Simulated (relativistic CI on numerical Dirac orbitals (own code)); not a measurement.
**Energy levels of Es XLV**

These numbers are calculated, not measured: Dirac-Coulomb-Breit CI, orbitals from a KLI potential per configuration, a model potential for QED, unscaled Slater integrals (own radial code, finite nucleus).

Configurations in the expansion (outside the closed core [Ar] 3d10): 4s²4p⁶4d¹⁰4f⁹, 4s²4p⁶4d⁹4f¹⁰, 4s²4p⁵4d¹⁰4f¹⁰, 4s²4p⁶4d¹⁰4f⁷5s², 4s4p⁶4d¹⁰4f¹⁰, 4p⁶4d¹⁰4f¹¹, 4p⁶4d¹⁰4f¹⁰5s, 4p⁶4d¹⁰4f⁹5s². Levels of other configurations are missing.

The lowest level is 4s²4p⁶4d¹⁰4f⁹ ⁴I°15/2, with 38 % of that term; Hund's rules for 4s²4p⁶4d¹⁰4f⁹ give ⁶H° with J = 15/2, of which the calculation keeps J, while another term leads.

| No. | Configuration | Term | J | E (cm⁻¹) | % | Next component (%) | Lifetime (s) |
| --- | --- | --- | --- | --- | --- | --- | --- |
| 1 | 4s²4p⁶4d¹⁰4f⁹ | ⁴I° | 15/2 | 0 | 38 | 35 ⁶H° |  |
| 2 | 4s²4p⁶4d¹⁰4f⁹ | ⁴F° | 9/2 | 35089 | 37 | 21 ²G° |  |
| 3 | 4s²4p⁶4d¹⁰4f⁹ | ⁴G° | 11/2 | 47369 | 41 | 19 ²H° | 9.78e+00 |
| 4 | 4s²4p⁶4d¹⁰4f⁹ | ²P° | 3/2 | 65326 | 27 | 26 ⁴D° |  |
| 5 | 4s²4p⁶4d¹⁰4f⁹ | ²D° | 5/2 | 107042 | 28 | 22 ²F° | 3.78e-02 |
| 6 | 4s²4p⁶4d¹⁰4f⁹ | ²F° | 7/2 | 121620 | 29 | 21 ⁴D° | 3.50e-02 |
| 7 | 4s²4p⁶4d¹⁰4f⁹ | ⁶H° | 13/2 | 134310 | 59 | 28 ⁴I° | 1.14e-05 |
| 8 | 4s²4p⁶4d¹⁰4f⁹ | ⁶H° | 15/2 | 148113 | 39 | 22 ²L° | 1.30e-05 |
| 9 | 4s²4p⁶4d¹⁰4f⁹ | ⁶F° | 11/2 | 158532 | 42 | 27 ⁴G° | 2.86e-05 |
| 10 | 4s²4p⁶4d¹⁰4f⁹ | ⁴F° | 7/2 | 165314 | 33 | 24 ⁴G° | 1.18e-05 |
| 11 | 4s²4p⁶4d¹⁰4f⁹ | ⁶F° | 9/2 | 167750 | 27 | 25 ⁴G° | 1.29e-05 |
| 12 | 4s²4p⁶4d¹⁰4f⁹ | ⁴K° | 17/2 | 178297 | 47 | 24 ⁴L° | 5.63e-05 |
| 13 | 4s²4p⁶4d¹⁰4f⁹ | ⁴M° | 21/2 | 183006 | 57 | 36 ²N° |  |
| 14 | 4s²4p⁶4d¹⁰4f⁹ | ⁴D° | 1/2 | 185023 | 52 | 25 ⁶F° | 1.42e-05 |
| 15 | 4s²4p⁶4d¹⁰4f⁹ | ⁴L° | 19/2 | 186000 | 50 | 26 ²M° | 2.16e-01 |
| 16 | 4s²4p⁶4d¹⁰4f⁹ | ⁴D° | 5/2 | 189627 | 41 | 31 ⁶F° | 2.20e-05 |
| 17 | 4s²4p⁶4d¹⁰4f⁹ | ⁴H° | 13/2 | 207205 | 32 | 19 ²I° | 3.20e-05 |
| 18 | 4s²4p⁶4d¹⁰4f⁹ | ²I° | 11/2 | 212298 | 24 | 21 ⁴G° | 1.69e-05 |
| 19 | 4s²4p⁶4d¹⁰4f⁹ | ²H° | 9/2 | 214658 | 26 | 19 ⁴F° | 1.50e-05 |
| 20 | 4s²4p⁶4d¹⁰4f⁹ | ⁴G° | 5/2 | 216348 | 25 | 20 ⁴P° | 1.73e-05 |
| 21 | 4s²4p⁶4d¹⁰4f⁹ | ⁴P° | 3/2 | 224906 | 32 | 18 ⁴F° | 1.55e-05 |
| 22 | 4s²4p⁶4d¹⁰4f⁹ | ²K° | 15/2 | 226449 | 40 | 21 ⁴I° | 5.65e-04 |
| 23 | 4s²4p⁶4d¹⁰4f⁹ | ⁶P° | 7/2 | 233524 | 26 | 21 ⁴D° | 4.19e-05 |
| 24 | 4s²4p⁶4d¹⁰4f⁹ | ²H° | 9/2 | 233996 | 36 | 28 ²G° | 1.56e-04 |
| 25 | 4s²4p⁶4d¹⁰4f⁹ | ²D° | 3/2 | 241713 | 36 | 34 ⁴F° | 8.94e-05 |
| 26 | 4s²4p⁶4d¹⁰4f⁹ | ²F° | 5/2 | 243175 | 32 | 23 ⁴F° | 1.30e-04 |
| 27 | 4s²4p⁶4d¹⁰4f⁹ | ⁴G° | 7/2 | 245101 | 31 | 18 ²F° | 3.04e-05 |
| 28 | 4s²4p⁶4d¹⁰4f⁹ | ²H° | 11/2 | 248835 | 27 | 21 ⁴I° | 4.11e-05 |
| 29 | 4s²4p⁶4d¹⁰4f⁹ | ²I° | 13/2 | 258437 | 42 | 20 ²K° | 3.85e-05 |
| 30 | 4s²4p⁶4d¹⁰4f⁹ | ²L° | 17/2 | 278664 | 43 | 19 ⁴K° | 3.39e-04 |
| 31 | 4s²4p⁶4d¹⁰4f⁹ | ⁶H° | 11/2 | 286975 | 29 | 20 ²H° | 8.30e-06 |
| 32 | 4s²4p⁶4d¹⁰4f⁹ | ⁴I° | 13/2 | 294755 | 33 | 25 ²K° | 6.10e-05 |
| 33 | 4s²4p⁶4d¹⁰4f⁹ | ²G° | 7/2 | 295652 | 32 | 20 ⁴H° | 2.29e-05 |
| 34 | 4s²4p⁶4d¹⁰4f⁹ | ⁴G° | 11/2 | 300706 | 23 | 21 ⁴H° | 1.39e-05 |
| 35 | 4s²4p⁶4d¹⁰4f⁹ | ⁴G° | 9/2 | 300829 | 39 | 15 ²H° | 1.91e-05 |
| 36 | 4s²4p⁶4d¹⁰4f⁹ | ⁶F° | 9/2 | 302906 | 38 | 24 ⁶H° | 6.60e-06 |
| 37 | 4s²4p⁶4d¹⁰4f⁹ | ²K° | 15/2 | 307154 | 21 | 18 ⁴K° | 1.26e-05 |
| 38 | 4s²4p⁶4d¹⁰4f⁹ | ⁴F° | 5/2 | 310029 | 25 | 23 ⁴D° | 9.56e-06 |
| 39 | 4s²4p⁶4d¹⁰4f⁹ | ²H° | 9/2 | 313971 | 39 | 17 ²G° | 1.33e-04 |
| 40 | 4s²4p⁶4d¹⁰4f⁹ | ²K° | 15/2 | 317212 | 26 | 23 ⁴I° | 1.11e-05 |
| 41 | 4s²4p⁶4d¹⁰4f⁹ | ²F° | 7/2 | 317773 | 25 | 18 ⁴F° | 1.06e-05 |
| 42 | 4s²4p⁶4d¹⁰4f⁹ | ²F° | 7/2 | 319934 | 24 | 17 ⁶F° | 1.08e-05 |
| 43 | 4s²4p⁶4d¹⁰4f⁹ | ⁶F° | 3/2 | 321109 | 47 | 22 ²D° | 7.92e-06 |
| 44 | 4s²4p⁶4d¹⁰4f⁹ | ⁶H° | 13/2 | 322731 | 26 | 22 ²I° | 7.37e-06 |
| 45 | 4s²4p⁶4d¹⁰4f⁹ | ²F° | 5/2 | 326088 | 33 | 15 ⁴G° | 1.79e-05 |

Energies count from the lowest computed level; ° marks odd parity; lifetimes are radiative, by E1, M1, E2, M2 decay to levels of this space only; some are left blank where a channel outside the calculation adds to the decay or the decay crosses a small, uncertain gap.

The mean weight of the leading LS term, summed over parents, in these 45 levels is 35 %, and that of the leading jj configuration (from the same eigenvectors) 83 %, so jj coupling describes them better and the LS labels are nominal.

At this charge energies of transitions that change n are usually good to better than 1 %, and those within a shell (Δn = 0) to a few per cent.

LS names give the leading component of a level, which can be under half, so a name can repeat, a term be missing and a line seem to break the LS rules.

The run behind this needed 1.5 s of wall time on one thread (processor not recorded).
